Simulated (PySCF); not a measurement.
[Mn(CN)5]2- holds Mn(III), d4, at total charge -2. The structure is a PBE0-D3(BJ)/def2-SVP, IEF-PCM water geometry optimised for multiplicity 5; coordination trigonal bipyramidal, point group D3h, metal–donor distances 2.01–2.07 Å.

The d shell alone is too small an active space for [Mn(CN)5]2- (an active orbital has only 0.68 squared overlap with the free ion's shell): its levels, fitted parameters, g values and moments show what this model gives and aren't sound predictions.

Method (PySCF 2.14, density fitting): CASSCF(4,5) with orbitals averaged over all microstates of the shell, strongly contracted NEVPT2 on the averaged canonical orbitals; basis x2c-TZVPall on the metal, x2c-SVPall elsewhere; spin-free X2C; IEF-PCM water; spin-orbit coupling by state interaction with the mean-field operator over all roots.

CASSCF energies above the lowest CASSCF root:

| state | CASSCF / cm⁻¹ |
| --- | --- |
| 5A1' | 0 |
| 3A2'' | 18519 |
| 3A1'' | 19009 |
| 3E'' | 21116 |
| 3E' | 21532 |
| 5E' | 21926 |
| 3A2' | 25622 |
| 3E' | 25992 |
| 5E'' | 26819 |
| 3A1' | 27426 |
| 1A1' | 28235 |
| 1A1'' | 29749 |
| 1A2'' | 29776 |
| 1A2' | 30147 |
| 1A1' | 30194 |
| 1E'' | 31939 |
| 3A2' | 34955 |
| 1E' | 37180 |
| 1A1' | 37410 |
| 3E'' | 38968 |
| 1E' | 40482 |
| 1E' | 41922 |

Task: How does dynamic correlation (SC-NEVPT2) move these states?

Result: 
```
state  NEVPT2 / cm⁻¹  shift / cm⁻¹
 5A1'              0             0
3A2''          15251         -3268
3A1''          15730         -3279
 3E''          16398         -4718
  3E'          20105         -1427
  5E'          27329         +5403
 3A2'          22908         -2714
  3E'          23931         -2060
 5E''          34205         +7386
 3A1'          24278         -3147
 1A1'          22963         -5272
1A1''          24038         -5711
1A2''          24134         -5642
 1A2'          28594         -1552
 1A1'          28553         -1642
 1E''          28240         -3699
 3A2'          34662          -294
  1E'          33879         -3301
 1A1'          32191         -5218
 3E''          38872           -96
  1E'          37486         -2996
  1E'          40386         -1536
```

NEVPT2 lifts 5E'' from 26819 to 34205 cm⁻¹; on the d shell alone such lifts tend to overshoot. NEVPT2 on the d shell alone tends to put d–d bands too high for such charged or covalently bound ions. Gaps between spin states lean to high spin in this active space.

Time and hardware: the PySCF run behind this (11 atoms in its input) needed 23 s of wall time on one thread of Arm Neoverse V2, with a peak memory of 0.85 GiB. The host was shared with other jobs.
